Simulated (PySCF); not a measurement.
These are B3LYP-D3(BJ)/def2-TZVP // PBE0-D4/def2-SVP in PySCF values and carry that method's errors. Gas-phase values, no solvent. B3LYP has the VWN-RPA correlation part, as in Gaussian. 

Reference species: [In(H)3(NH3)] (neutral, multiplicity 1).

```
Quantity                  Result
----------------------  --------
S1 oscillator strength     0.002
LUMO                    -0.87 eV
```

Changed species: [In(H)3(CH3CN)] (adduct with CH3CN; the reference has adduct with NH3).

Task: Give the shifts of the S1 oscillator strength and LUMO.

Result: the S1 oscillator strength hardly moves; the LUMO increases by 0.24 eV, to -0.63 eV.
